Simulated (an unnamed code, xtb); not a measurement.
One start, two levels: GeH(CH3)3, start shape: square pyramidal with the centre at the apex.

```xyz
14

Ge     0.2372     0.9078     0.2630
H     -0.0304     1.4926    -1.0919
C     -1.6924     0.6728     0.1579
H     -1.9285    -0.0559    -0.6176
H     -2.0685     0.3167     1.1170
H     -2.1624     1.6259    -0.0847
C      0.0761    -0.9292     0.8872
H     -0.2647    -1.5630     0.0685
H      1.0463    -1.2806     1.2385
H     -0.6436    -0.9740     1.7046
C      1.6585     0.0649    -0.7664
H      2.6242     0.4425    -0.4304
H      1.6209    -1.0149    -0.6221
H      1.5270     0.2943    -1.8238
```
Charge 0, spin multiplicity 1.

With GFN2-xTB in xtb the first stationary point (minimum of the loosely bound pieces) lies 113.9 kcal/mol below the start; it ends as a complex of C2H6Ge + CH4 (closest contact H2···H13 3.0 Å), SMILES C.[CH3][Ge][CH3]; point group C1.

Problem. What does PBE-D3(BJ)/def2-TZVP, restricted as run in the unnamed code give from the same start?

Solution. A different structure: the first stationary point (minimum) lies 138.2 kcal/mol below the start; the intended bonds are there, in a shape that is tetrahedral; point group C3v.
Bond lengths (Å): Ge1–H2 1.558, Ge1–C3 1.971, Ge1–C7 1.972, Ge1–C11 1.972, C3–H4 1.099, C3–H5 1.098, C3–H6 1.098, C7–H8 1.099, C7–H9 1.098, C7–H10 1.098, C11–H12 1.098, C11–H13 1.099, C11–H14 1.098; angles (°): H2–Ge1–C3 109.1, H2–Ge1–C7 109.0, H2–Ge1–C11 109.1, C3–Ge1–C7 109.9, C3–Ge1–C11 109.7, C7–Ge1–C11 109.9, Ge1–C3–H4 110.1, Ge1–C3–H5 110.7, Ge1–C3–H6 110.6, H4–C3–H5 108.5, H4–C3–H6 108.5, H5–C3–H6 108.5, Ge1–C7–H8 110.1, Ge1–C7–H9 110.6 (the first ones only). GFN2-xTB: Distances between the pieces and their soft modes are only loosely converged. Bonds are judged by distance (1.2 times the sum of covalent radii, 1.32 for bridging hydrogen, 1.5 where pieces are held stiffly; atoms across a flat four-ring of two O, N, S or halogen bridges, and doubly bridged s-block atoms, are not joined).
